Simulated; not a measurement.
Results of a calculation; reference values are marked as such.
Correlation energies from several functionals, in hartree. Species: Cd+ [Kr] 4d10 5s1; Ir41+ [Kr]; Er15+ [Kr] 4d10 4f7. Level of theory: non-relativistic Kohn-Sham, PBE, spin-polarised, spherical densities, point nucleus (a radial shooting solver on a logarithmic mesh with Libxc functionals). Every spin shell is full or empty, so the densities are truly spherical. Functionals are evaluated on that one density, not self-consistently.

PW92: Cd+ -4.5072; Ir41+ -4.4290; Er15+ -5.8317
VWN5: Cd+ -4.5273; Ir41+ -4.4445; Er15+ -5.8561
PZ: Cd+ -4.5046; Ir41+ -4.4415; Er15+ -5.8263
Chachiyo: Cd+ -4.4470; Ir41+ -4.3977; Er15+ -5.7630
PBEsol: Cd+ -2.8398; Ir41+ -2.4228; Er15+ -3.6486
LYP: Cd+ -2.3926; Ir41+ -2.0224; Er15+ -2.9195
P86: Cd+ -2.8403; Ir41+ -2.6360; Er15+ -3.6947
OP (B88): Cd+ -2.3253; Ir41+ -2.0072; Er15+ -2.8820
TPSS: Cd+ -2.5104; Ir41+ -2.1096; Er15+ -3.2475
revTPSS: Cd+ -2.5401; Ir41+ -2.1248; Er15+ -3.2700
SCAN: Cd+ -2.5053; Ir41+ -2.1224; Er15+ -3.2242
B95: Cd+ -3.0501; Ir41+ -2.9965; Er15+ -4.1290
Tao-Mo: Cd+ -2.4235; Ir41+ -2.0364; Er15+ -3.1643

Timing: 3 timed runs behind this took 0.25 to 0.31 s of wall time each, on one thread (processor not recorded).
